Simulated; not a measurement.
Someone proposes this structure and relaxes it. ClH5Si3, drawn as [SiH3][Si][SiH2]Cl.

```xyz
9

Si     1.7441     0.2147    -0.0893
Si     0.0859    -1.2612    -0.3250
Si    -1.8557    -0.2412     0.0918
Cl     3.5749    -0.7240    -0.4765
H      1.5483     1.3227    -1.0359
H      1.7392     0.7375     1.2851
H     -2.9585    -1.2020    -0.0598
H     -2.0345     0.8693    -0.8553
H     -1.8437     0.2843     1.4650
```
Charge 0, spin multiplicity 1.

**Question.** Where does a relaxation with B3LYP (VWN5)/def2-TZVP, restricted take it?

**Answer.** After 10 energy evaluations the energy has fallen by 40.48 kJ/mol and the intended bonds are there. The end point (Cs): first-order saddle, 114i cm⁻¹. The lowest imaginary mode moves mainly H9, H8, H7. The symmetry of the start probably held the run here.
Followed downhill from there, the structure relaxes by a further 3.27 kJ/mol and now the bonds are those of the previous point (now against before: sorted bond angles differing by up to 9°; H–Si–Si–Si torsions 20/45/75/98/147° against 60/61/180°). The end point (C1): minimum.

Final geometry:
```xyz
9

Si     1.6036     0.1555    -0.2161
Si     0.1125    -1.7001    -0.2831
Si    -1.7176    -0.2238     0.1754
Cl     3.6177    -0.3856    -0.1449
H      1.3960     0.8953    -1.4913
H      1.3883     1.0954     0.9123
H     -2.9707    -0.6706    -0.4843
H     -1.5434     1.2289    -0.0920
H     -1.8844    -0.4011     1.6484
```

Another start of this set ends 59.6 kJ/mol lower at this level (Cl[SiH]1[SiH2][SiH2]1; Cs). Bonds are judged by distance (1.2 times the sum of covalent radii, 1.32 for bridging hydrogen, 1.5 where pieces are held stiffly; atoms across a flat four-ring of two O, N, S or halogen bridges, and doubly bridged s-block atoms, are not joined).
